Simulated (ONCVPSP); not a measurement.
# Pseudopotential generation for Md: ONCV, LDA (Perdew-Zunger), scalar-relativistic.

The input file (ONCVPSP 4.0.1):

```
# ATOM AND REFERENCE CONFIGURATION
# atsym  z   nc   nv     iexc    psfile
  Md 101.00   15    2        3      upf
#
#   n    l    f
    1    0    2.00
    2    0    2.00
    2    1    6.00
    3    0    2.00
    3    1    6.00
    3    2   10.00
    4    0    2.00
    4    1    6.00
    4    2   10.00
    4    3   14.00
    5    0    2.00
    5    1    6.00
    5    2   10.00
    6    0    2.00
    6    1    6.00
    5    3   13.00
    7    0    1.75
#
# PSEUDOPOTENTIAL AND OPTIMIZATION
# lmax
    3
#
#   l,   rc,      ep,       ncon, nbas, qcut
    0    2.40    0.00    4    8    2.60
    1    2.15    0.37    4    9    4.20
    2    2.40    0.03    4    9    3.90
    3    1.15    0.00    3    7   12.60
#
# LOCAL POTENTIAL
# lloc, lpopt,  rc(5),   dvloc0
    4    4    0.90   -1.00
#
# VANDERBILT-KLEINMAN-BYLANDER PROJECTORs
# l, nproj, debl
    0    3    3.10
    1    3    0.40
    2    1    4.00
    3    2    1.20
#
# MODEL CORE CHARGE
# icmod, fcfact, rcfact
    2    0.30    1.15
#
# LOG DERIVATIVE ANALYSIS
# epsh1, epsh2, depsh
   -2.00    5.00    0.02
#
# OUTPUT GRID
# rlmax, drl
    6.00    0.01
#
# TEST CONFIGURATIONS
# ncnf
    4
# nvcnf
#   n    l    f
    2
    5    3   13.00
    7    0    2.00
#
    2
    5    3   13.00
    7    0    1.00
#
    2
    5    3   13.00
    7    0    0.00
#
    3
    5    3   13.00
    7    0    1.00
    6    2    1.00
#
```

Command:

```bash
oncvpsp.x < Md.dat > Md.out
```

Resulting log (shortened: citation, most of the input echo, consistency checks and plot data are left out):

```
[... start of the log left out ...]
    4    1    6.00    -5.4079981E+01
    4    2   10.00    -3.8010431E+01
    4    3   14.00    -2.1849959E+01
    5    0    2.00    -1.6802404E+01
    5    1    6.00    -1.0796019E+01
    5    2   10.00    -5.2603913E+00
    6    0    2.00    -2.3503311E+00
    6    1    6.00    -9.9731019E-01
    5    3   13.00    -2.6400922E-01
    7    0    1.75    -2.0793542E-01

Reference configufation results
  iterations    34
  all-electron total energy (Ha)   -3.56367767D+04

Begin loop to  construct optimized pseudo wave functions
and semi-local pseudopoentials for all angular momenta

   Wellstate for l =  0  n =  9
     eigenvalue =   2.8921
     asymptotic potential =   3.3921
     half-point radius =  3.9022

   Wellstate for l =  0  n = 11
     eigenvalue =   5.9921
     asymptotic potential =   6.4921
     half-point radius =  4.3240

Calculating optimized projector #   1

 for l=   0

    Fraction of norm inside rc  0.144191
    Optimizing pswf for qcut=   2.59 a_B^-1,  ecut=   3.36 Ha

optimize: ERROR ps0norm > uunorm, code will stop
```

The run stopped because the continuity conditions at rc already need more norm inside rc than the all-electron wave has, so norm conservation cannot be met.

The run took about 0.51 s on one core of a shared server CPU.
